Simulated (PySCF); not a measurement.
C₄H₆ClF, SMILES C[C@]1(F)C[C@H]1Cl.

Geometry: B3LYP-D3(BJ)/def2-SVP. The structure was generated by enumeration; whether it is a known compound was not checked.

Two levels are set side by side: TDA-PBE/def2-SVPD (PySCF) and TDA-CAM-B3LYP/def2-SVPD (PySCF). Vertical, same geometry. The lowest singlet is HOMO→LUMO 96 % with PBE and HOMO→LUMO+1 74 %, HOMO→LUMO 14 % with the other functional; states are paired by order. Differences are taken from unrounded values.

```csv
quantity,TDA-PBE
lowest singlet excitation (eV),6.05
lowest triplet excitation (TDA) (eV),5.49
```

These are the TDA-PBE values. What does TDA-CAM-B3LYP give? (An estimate is asked for; the answer gives what the named calculation found.)


```json
[
 {"quantity": "lowest singlet excitation (eV)", "TDA-CAM-B3LYP": "6.78", "TDA-PBE minus TDA-CAM-B3LYP": "-0.73"},
 {"quantity": "lowest triplet excitation (TDA) (eV)", "TDA-CAM-B3LYP": "6.09", "TDA-PBE minus TDA-CAM-B3LYP": "-0.60"}
]
```

Functionals without exact exchange tend to place singlet excitations lower, as here. Differences between two approximate levels are no errors against the true value.

Rough cost on one machine, each run with all the roots and properties that it gave: TDA-CAM-B3LYP against TDA-PBE about 6 times.
